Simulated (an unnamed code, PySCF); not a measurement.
HAlBr$_{2}$O (SMILES [OH][Al]([Br])[Br]), singlet, geometry from GFN2-xTB (such geometries of metal compounds can be far from the true shape). Base run: CASSCF(2,4)/STO-3G (PySCF).

PySCF was given this input:
```python
from pyscf import gto, scf, mcscf
import numpy

mol = gto.M(
    atom='''
Al    0.52314072   -0.16002934    0.38517703
Br   -1.22013567   -1.56759525    0.25268460
Br    0.54205674    1.77502036   -0.75193923
O     1.79916875   -0.55036777    1.32468847
H     2.53858319   -0.77655549    1.86910310
''',
    basis='sto-3g',
    verbose=4,
)

mf = scf.RHF(mol)
mf.kernel()
mc = mcscf.CASSCF(mf, 4, 2)
mc.fix_spin_(ss=0.0)
mc.kernel()
occ = numpy.linalg.eigvalsh(mc.fcisolver.make_rdm1(mc.ci, mc.ncas, mc.nelecas))[::-1]
ss = mc.fcisolver.spin_square(mc.ci, mc.ncas, mc.nelecas)[0]
print('natural occupations', occ.round(4), ' <S^2>', round(ss, 4))
```

Programs used: unnamed code, PySCF; a row that names a program was run with it.

Each row names what was changed in the base input (with any setting that the change needs).

```tsv
change	ΔE vs base (mEh)	natural occupations	<S^2> of the state	outcome
base	0.000	1.99 0.01 0.00 0.00	0.00	converged
active space = 6 electrons, 6 orbitals	-20.100	1.99 1.99 1.98 0.02 0.01 0.01	0.00	converged
active space = 4 electrons, 6 orbitals	-19.793	1.99 1.98 0.02 0.01 0.00 0.00	0.00	converged
code = unnamed; correction = SC-NEVPT2, all electrons	___	-	-	converged
fix_spin_ = off	0.000	1.99 0.01 0.00 0.00	0.00	converged
solver = newton	___	1.99 0.01 0.00 0.00	0.00	converged
start = MP2 natural orbitals	-9.341	1.98 0.02 0.00 0.00	0.00	converged
orbitals = fixed (CASCI)	___	___	0.00	converged
active space = 8 electrons, 7 orbitals	-	-	-	not converged
correction = SC-NEVPT2	-61.768	1.99 0.01 0.00 0.00	0.00	converged
code = unnamed	-9.335	-	-	converged
```

Some entries are withheld; supply them.


- code = unnamed; correction = SC-NEVPT2, all electrons, ΔE vs base (mEh): -63.651
- solver = newton, ΔE vs base (mEh): 4.492
- orbitals = fixed (CASCI), ΔE vs base (mEh): 7.289
- orbitals = fixed (CASCI), natural occupations: 2.00 0.00 0.00 0.00

Active orbitals are taken around the Fermi level unless the row says otherwise; CASSCF can end in different local minima, and two programs can end on different orbitals. State-averaged rows give the lowest state.

The unnamed code warned in this series: the state or the total is in doubt.
